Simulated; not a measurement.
A set of 12 reactions (atomization), with CCSD(T)/CBS values in kJ/mol:

| reaction | ΔE |
| --- | --- |
| `C[O][Ge][Cl]` → C• + Cl• + Ge• + 3 H• + O• | 2489.8 |
| `[SiH3]C#[C][GeH3]` → 2 C• + Ge• + 6 H• + Si• | 3396.8 |
| `S[CH]1N=[CH][GeH2]1` → 2 C• + Ge• + 5 H• + N• + S• | 3444.2 |
| `B/C=C(/B)N` → 2 B• + 2 C• + 7 H• + N• | 4546.5 |
| `CB[SiH2][SiH2][AlH2]` → Al• + B• + C• + 10 H• + 2 Si• | 4654.0 |
| `[CH3][AlH][CH2]F` → Al• + 2 C• + F• + 6 H• | 3441.8 |
| `[O][AlH][F]`• → Al• + F• + H• + O• | 1301.3 |
| `Fc1ccsc1` → 4 C• + F• + 3 H• + S• | 4043.6 |
| `NC(=O)S` → C• + 3 H• + N• + O• + S• | 2635.0 |
| `N[PH][Zn][F]` → F• + 3 H• + N• + P• + Zn (atom) | 1948.7 |
| `C[CH2][Ge][F]` → 2 C• + F• + Ge• + 5 H• | 3326.6 |
| `COCSC` → 3 C• + 8 H• + O• + S• | 4824.7 |

Computed with an electronic-structure code on PBE0-D4/def2-TZVP structures; ΔE is electronic, products minus reactants. CCSD(T)/CBS adds triple-zeta CCSD(T) − MP2 to the extrapolated MP2 energy (def2 sets, frozen cores). Small cases extrapolate CCSD(T) itself. Functionals use def2-TZVPP. B3LYP here is the variant with VWN-RPA as its local correlation; programs differ in this. Open shells (•) are unrestricted, without spin–orbit coupling. Spin–orbit coupling would lower the free atoms: a little for Al, B, C, Cl, F, O, S, Si; clearly for Ge. For Ge outer-core shells are correlated without core-valence functions, so the limit isn't a true one: a few kJ/mol of doubt a bond, and 10 to 20 or more in all where bonds break to atoms. Scalar relativity is left out up to krypton. One conformer a species, not always the lowest.

Give the mean, mean absolute and largest difference (level minus CCSD(T)/CBS, kJ/mol) for: r2SCAN-D4, PBE0-D4, B3LYP-D4, ωB97M-V, PBE, r2SCAN, PBE0, B3LYP, HF/def2-TZVPP, SCS-MP2/def2-TZVPP, HF/def2-QZVPP, MP2/def2-QZVPP, SCS-MP2/def2-QZVPP, MP2/CBS(def2). (Best estimate.)

Computed: 
```tsv
level	mean	mean absolute	largest
r2SCAN-D4	17.0	18.8	62.7
PBE0-D4	10.0	30.0	93.9
B3LYP-D4	2.9	14.8	73.2
ωB97M-V	11.8	17.3	53.5
PBE	59.7	68.8	187.8
r2SCAN	12.3	16.3	57.3
PBE0	-6.1	31.4	74.1
B3LYP	-27.9	34.4	-55.6
HF/def2-TZVPP	-942.4	942.4	-1336.2
SCS-MP2/def2-TZVPP	-51.7	51.7	-96.6
HF/def2-QZVPP	-937.1	937.1	-1331.5
MP2/def2-QZVPP	18.5	30.2	111.3
SCS-MP2/def2-QZVPP	9.0	13.8	28.4
MP2/CBS(def2)	55.5	59.2	157.8
```

The largest T1 diagnostic in the set is 0.018, for Al• (customary mark 0.045).

CCSD(T)/CBS is a level of theory with its own doubt, and the functionals carry their triple-zeta basis error, so these figures describe this set and don't rank the functionals.

Wall-clock times of runs on species here (4 to 15 atoms): PBE0-D4/def2-TZVPP single point (12 runs), 0.9 to 6 s each on 2 to 4 threads; B3LYP-D4/def2-TZVPP single point (12 runs), 1.4 to 9.5 s each on 2 to 4 threads; wB97M-V/def2-TZVPP single point (12 runs), 3.1 to 21 s each on 2 to 4 threads; MP2/def2-QZVPP single point (10 runs), 6 to 46 s each on 2 to 4 threads; PBE0-D4/def2-TZVP relaxation (12 runs), 4.7 s to 2.1 min each on 2 to 4 threads, plus one NVIDIA H100 GPU for one of the runs; CCSD(T)/def2-TZVPP single point (11 runs), 4.8 s to 20 min each on 2 to 4 threads, plus one NVIDIA H100 GPU for one of the runs. They ran on various AMD EPYC and Arm Neoverse processors (where recorded). Some hosts and some GPUs were shared, and the program was a development build.
